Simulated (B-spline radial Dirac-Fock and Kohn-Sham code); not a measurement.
**Th 3p1/2: cross section and angular parameters**

System: neutral thorium, [Rn] 6d2 7s2; threshold 4830.0 eV (tabulated edge). Model: Dirac-Hartree-Slater photoionisation with a Latter tail; cross sections with all multipoles, angular parameters from the dipole term and its interference with E2. Program: a radial B-spline solver.

Input of the calculation (task.json; shells as n, l, electrons):

```json
{"items": [{
  "Z": 90,
  "q": 0,
  "cfg": [[1, 0, 2], [2, 0, 2], [2, 1, 6], [3, 0, 2], [3, 1, 6], [3, 2, 10], [4, 0, 2], [4, 1, 6], [4, 2, 10], [4, 3, 14], [5, 0, 2], [5, 1, 6], [5, 2, 10], [6, 0, 2], [6, 1, 6], [6, 2, 2], [7, 0, 2]],
  "A": 232,
  "rrms": 5.7848,
  "do": "xps",
  "hv": [60, 73.1, 97.7, 129.0, 133.0, 143.0, 150, 169.0, 200, 296.0, 300, 320.0, 400, 738.0, 770.0, 884.0, 899.0, 1000, 1110.0, 2320.0, 2450.0, 2700.0, 4380.0, 5190.0, 5220.0, 5414.7, 6340.0, 8047.8, 10500.0, 10800.0],
  "edges": {"K": 109651.0, "L1": 20472.0, "L2": 19693.0, "L3": 16300.0, "M1": 5182.0, "M2": 4830.0, "M3": 4046.0, "M4": 3491.0, "M5": 3332.0, "N1": 1330.0, "N2": 1168.0, "N3": 966.4, "N4": 712.1, "N5": 675.2, "N6": 342.4, "N7": 333.1, "O1": 290.0, "O2": 229.0, "O3": 182.0, "O4": 92.5, "O5": 85.4}
}]}
```

Launch: `python xray2_run.py task.json out`

For linearly polarised light dσ/dΩ = σ/(4π) [1 + β P₂(cos θ) + (δ + γ cos²θ) sin θ cos φ], with θ from the polarisation vector and φ the angle between the beam and the projection of the electron momentum on the plane normal to the polarisation.

| hν (eV) | σ (kb) | β | γ | δ |
| --- | --- | --- | --- | --- |
| 5190 | 20.0 | 0.944 | 0.630 | 0.204 |
| 5220 | 19.8 | 0.973 | 0.645 | 0.192 |
| 5414.7 | 19.0 | 1.112 | 0.666 | 0.134 |
| 6340 | 15.4 | 1.395 | 0.362 | 0.033 |
| 8047.8 | 10.7 | 1.540 | 0.044 | 0.001 |
| 10500 | ? | ? | ? | ? |
| 10800 | 6.38 | 1.588 | 0.081 | -0.002 |

Problem. Give the values at 10500 eV.

Solution. σ = 6.72 kb, β = 1.587, γ = 0.062, δ = -0.002.
